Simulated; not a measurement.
Input:

Input:
```yaml
crystal:
  periodic: [false, false, false]
  atoms:
    - {symbol: Ge, position_ang: [-0.00111275, 0.00073862, 0.04560348]}
    - {symbol: H, position_ang: [0.02372375, -1.36442459, -0.70760372]}
    - {symbol: H, position_ang: [0.01188437, 1.34078877, -0.75170776]}
basis:
  gaussian:
    orbitals: def2-TZVPD
hamiltonian:
  xc: {name: BHLYP}
total_charge: 1
magnetization: {spin_polarized: true, initial_magnetization: 1}
output: {forces: true}
```

### Question
Which total energy does the run end on?

### Answer
-2077.79717 Eh (BHLYP/def2-TZVPD). The basis has 72 functions.
